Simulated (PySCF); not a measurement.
C₃H₁₁AlO, neutral, multiplicity 1. Atoms are numbered in the order given.

```xyz
16

Al     0.1279     0.2222     0.0000
C     -0.7276     0.8028     1.6957
H     -0.4466     1.8459     1.9310
H     -0.4136     0.2057     2.5724
H     -1.8330     0.7878     1.6630
C      2.0776    -0.0796     0.0000
H      2.4220    -0.6360     0.8898
H      2.6253     0.8808     0.0000
H      2.4220    -0.6360    -0.8898
C     -0.7276     0.8028    -1.6957
H     -1.8330     0.7878    -1.6630
H     -0.4136     0.2057    -2.5724
H     -0.4466     1.8459    -1.9310
O     -0.6368    -1.7010     0.0000
H     -1.1929    -1.8620    -0.7780
H     -1.1929    -1.8620     0.7780
```
Charge 0, spin multiplicity 1.

Geometry: B3LYP-D3(BJ)/def2-SVP. The isomer is the one that the SMILES or the coordinates give; other isomers of the formula were not compared. Other conformers were not sampled.

Calculation: r2SCAN/def2-TZVP in PySCF.

ESP charges are fitted to the potential on shells at 1.4 to 2.0 van der Waals radii. Atomic charges (e):

| atom | meta-Löwdin | ESP fit | IAO | Löwdin |
|---|---|---|---|---|
| Al1 | 0.84 | 1.13 | 1.05 | -0.07 |
| C2 | -0.69 | -0.93 | ___ | -0.51 |
| H3 | 0.12 | 0.18 | ___ | 0.13 |
| H4 | 0.11 | 0.17 | ___ | 0.12 |
| H5 | 0.10 | 0.14 | ___ | 0.12 |
| C6 | -0.68 | -0.83 | ___ | -0.50 |
| H7 | 0.11 | 0.15 | ___ | 0.13 |
| H8 | 0.12 | 0.14 | ___ | 0.13 |
| H9 | 0.11 | 0.15 | ___ | 0.13 |
| C10 | -0.69 | -0.93 | ___ | -0.51 |
| H11 | 0.10 | 0.14 | ___ | 0.12 |
| H12 | 0.11 | 0.17 | ___ | 0.12 |
| H13 | 0.12 | 0.18 | ___ | 0.13 |
| O14 | -0.56 | -0.71 | ___ | 0.02 |
| H15 | 0.38 | 0.43 | 0.40 | 0.21 |
| H16 | 0.38 | 0.43 | 0.40 | 0.21 |

Complete the blanks. (Estimate from the structure and the level; the computed values follow.)


- C2, IAO: -0.84
- H3, IAO: 0.15
- H4, IAO: 0.13
- H5, IAO: 0.13
- C6, IAO: -0.83
- H7, IAO: 0.14
- H8, IAO: 0.15
- H9, IAO: 0.14
- C10, IAO: -0.84
- H11, IAO: 0.13
- H12, IAO: 0.13
- H13, IAO: 0.15
- O14, IAO: -0.60
